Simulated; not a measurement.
Reactions of `BC(C)=O`.

Isolated molecules relaxed with PBE0-D4/def2-TZVP; ΔE leaves out vibrations. CCSD(T)/CBS adds triple-zeta CCSD(T) − MP2 to the extrapolated MP2 energy (def2 sets, frozen cores). This one scheme is used for every species, atoms too. No spin–orbit coupling; open shells (•) take unrestricted orbitals. Spin–orbit coupling would lower the free atoms: a little for B, C, O. One conformer a species, not always the lowest. Close contacts that the SMILES don't draw, and that count in the energies: O···B 1.75 Å in `BC(C)=O`.

**Question.** Order these by ΔE at CCSD(T)/CBS, lowest first. (Estimate.)
A. `BC(C)=O` + `CNCCN` → `BNCCN` + `CC(C)=O`
B. `BC(C)=O` → `CBC=O`
C. `BC(C)=O` → B• + 2 C• + 5 H• + O•
D. `BC(C)=O` + H–F → `CC(=O)F` + BH₃
E. `BC(C)=O` + `C[SiH2]O` → `C[SiH2]OC(C)=O` + BH₃
F. `BC(C)=O` + HCl → `BCl` + `CC=O`
G. `BC(C)=O` → `BC(=C)O`
H. `BC(C)=O` → `BC=O` + `[CH2]` (triplet)

**Answer.** A (-2.23 eV), F (-0.97 eV), E (-0.21 eV), B (-0.11 eV), D (+0.05 eV), G (+0.13 eV), H (+4.97 eV), C (+36.62 eV).

Largest T1 diagnostic: 0.021, for `BC=O`.

Wall times of runs on species here: PBE0-D4/def2-TZVP vibrational analysis (14 runs), 1.2 s to 6.5 min each. They ran on 2 to 4 threads of various AMD EPYC, Arm Neoverse and Intel Xeon processors (where recorded). Some shared hosts; development build.
